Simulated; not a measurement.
Consider the redistribution: `F[SiH](Cl)C(F)(F)F` + `[SiH3]O[SiH2][SiH3]` → `F[SiH](Cl)[SiH2][SiH3]` + `FC(F)(F)O[SiH3]`.

Program: an electronic-structure code. Geometries: PBE0-D4/def2-TZVP. ΔE: electronic, gas phase. CCSD(T)/CBS is the MP2 limit (def2-TZVPP, def2-QZVPP) plus CCSD(T) − MP2 in def2-TZVPP, frozen cores. DFT in def2-TZVPP. B3LYP here is the variant with VWN-RPA as its local correlation; programs differ in this. One conformer a species, not always the lowest.

```json
{"level": "B3LYP-D4", "ΔE (kJ/mol)": "85.1"}
{"level": "ωB97X-V", "ΔE (kJ/mol)": "74.8"}
{"level": "ωB97M-V", "ΔE (kJ/mol)": "81.4"}
{"level": "B2PLYP", "ΔE (kJ/mol)": "85.2"}
{"level": "HF/def2-TZVPP", "ΔE (kJ/mol)": "82.1"}
{"level": "SCS-MP2/def2-TZVPP", "ΔE (kJ/mol)": "89.8"}
{"level": "CCSD/def2-TZVPP", "ΔE (kJ/mol)": "79.6"}
{"level": "CCSD/CBS(def2)", "ΔE (kJ/mol)": "85.3"}
```

Question: What does CCSD(T)/CBS give? (Best estimate.)

Answer: the program gave: +83.6 kJ/mol. The listed levels differ from it by 1.5, -8.8, -2.2, 1.6, -1.5, 6.2, -4.0, 1.7 kJ/mol.

Largest T1 diagnostic among the species: 0.012.

CCSD(T)/CBS has its own doubt, a few kJ/mol and more with outer-core shells, so smaller differences from it don't rank the levels.

Wall times of runs on species here (8 to 12 atoms): PBE0-D4/def2-TZVPP single point (4 runs), 2.7 to 4.1 s each; CCSD(T)/def2-TZVPP single point (4 runs), 74 s to 5.8 min each. They ran on 4 threads of Arm Neoverse V1 or Arm Neoverse V2 (where recorded). Some hosts were shared, so the times are rough. The program was a development build.
